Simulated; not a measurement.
A set of 12 reactions (group exchange), with CCSD(T)/CBS values in kJ/mol:

| reaction | ΔE |
| --- | --- |
| `N[C](=O)[SnH3]` + `NC[SiH2][AlH2]` → `[AlH2][SiH2][CH2][SnH3]` + `NC(N)=O` | -138.4 |
| `CC[O][Zr]([OH])([F])[Cl]` + `C#CC(F)(F)F` → `C#[C][Zr]([OH])([F])[Cl]` + `CCOC(F)(F)F` | 83.6 |
| `Cl[SiH2][ZnH]` + `C=CN(C)C` → `C=CN(C)[SiH2]Cl` + `[CH3][ZnH]` | -101.5 |
| `B[SiH2]O[SiH2]F` + `CC` → `F[SiH3]` + `B[SiH2]OCC` | 215.5 |
| `N=[C](S)[SnH3]` + `B[SiH2]F` → `F[SiH2][BH][SnH3]` + `N=CS` | -25.8 |
| `P[SiH2][GaH2]` + `N[SiH3]` → `N[SiH2]P` + `[SiH3][GaH2]` | 3.6 |
| `CCN(C)C` + `O[SiH2][SiH](O)F` → `C[Si@H](O)[Si@H](O)F` + `CCNC` | -67.4 |
| `N[CH2][InH2]` + `OC=S` → `NCC(O)=S` + `[InH3]` | -40.2 |
| `C[Si](N)(F)Cl` + `N#CCCO` → `C[Si](F)(Cl)C#N` + `NCCO` | 97.2 |
| `[BH2][SnH2][SiH2][SiH3]` + `O=CCO` → `BC(=O)CO` + `[SiH3][SiH2][SnH3]` | -8.5 |
| `C=C(O)[SiH2]O` + `NC[SiH2]S` → `O[SiH2]C[SiH2]S` + `C=C(N)O` | -73.5 |
| `[SiH3]NBS` + `C=C(C)F` → `C=C(F)BS` + `CN[SiH3]` | 154.0 |

Isolated molecules relaxed with PBE0-D4/def2-TZVP; ΔE leaves out vibrations. CCSD(T)/CBS is the MP2 limit (def2-TZVPP, def2-QZVPP) plus CCSD(T) − MP2 in def2-TZVPP, frozen cores. This one scheme is used for every species. DFT in def2-TZVPP. B3LYP here is the variant with VWN-RPA as its local correlation; programs differ in this. Elements past krypton have def2 core potentials. For Ga, In, Sn, Zr outer-core shells are correlated without core-valence functions, which leaves a few kJ/mol of doubt a bond. Scalar relativity is left out up to krypton. One conformer a species, not always the lowest. Close contacts that the SMILES don't draw, and that count in the energies: H···Al 1.96 Å in `[AlH2][SiH2][CH2][SnH3]`; O···B 1.73 Å in `BC(=O)CO`.

(1) Give the mean, mean absolute and largest difference (level minus CCSD(T)/CBS, kJ/mol) for: PBE-D4, r2SCAN-D4, B3LYP-D4, ωB97X-V, ωB97M-V, PBE, B3LYP, MP2/def2-TZVPP, SCS-MP2/def2-TZVPP, CCSD/def2-TZVPP, MP2/def2-QZVPP, SCS-MP2/def2-QZVPP, HF/CBS(def2), MP2/CBS(def2). (An estimate is asked.)

The largest T1 diagnostic in the set is 0.018, for `OC=S` (customary mark 0.02).

CCSD(T)/CBS is a level of theory with its own doubt, and the functionals carry their triple-zeta basis error, so these figures describe this set and don't rank the functionals.

Results:

(1) Computed: 
| level | mean | mean absolute | largest |
| --- | --- | --- | --- |
| PBE-D4 | -1.8 | 7.5 | 19.2 |
| r2SCAN-D4 | -3.5 | 5.6 | -12.8 |
| B3LYP-D4 | 0.7 | 4.5 | 14.1 |
| ωB97X-V | -2.2 | 5.1 | -12.4 |
| ωB97M-V | -2.8 | 4.5 | -13.4 |
| PBE | -1.2 | 8.3 | 22.8 |
| B3LYP | 1.6 | 5.9 | 23.1 |
| MP2/def2-TZVPP | -0.8 | 4.1 | -13.3 |
| SCS-MP2/def2-TZVPP | 0.3 | 2.5 | -7.1 |
| CCSD/def2-TZVPP | -0.7 | 1.9 | -4.6 |
| MP2/def2-QZVPP | 0.1 | 4.5 | -13.5 |
| SCS-MP2/def2-QZVPP | 1.2 | 2.6 | -7.3 |
| HF/CBS(def2) | 1.3 | 8.6 | -17.9 |
| MP2/CBS(def2) | 0.4 | 5.0 | -12.8 |

Wall times of runs on species here (4 to 16 atoms): PBE-D4/def2-TZVPP single point (48 runs), 0.65 to 9.5 s each on 2 to 4 threads, plus one NVIDIA H100 GPU for 2 of the runs; wB97X-V/def2-TZVPP single point (48 runs), 1.8 to 22 s each on 2 to 4 threads, plus one NVIDIA H100 GPU for 2 of the runs; MP2/def2-QZVPP single point (38 runs), 5.5 to 36 s each on 2 to 4 threads, plus one NVIDIA H100 GPU for 6 of the runs; PBE0-D4/def2-TZVP vibrational analysis (39 runs), 7.5 s to 4.9 min each on 2 to 4 threads, plus one NVIDIA H100 GPU for 6 of the runs. They ran on various AMD EPYC, Arm Neoverse and Intel Xeon processors (where recorded). Some hosts and some GPUs were shared with other jobs. The program was a development build.
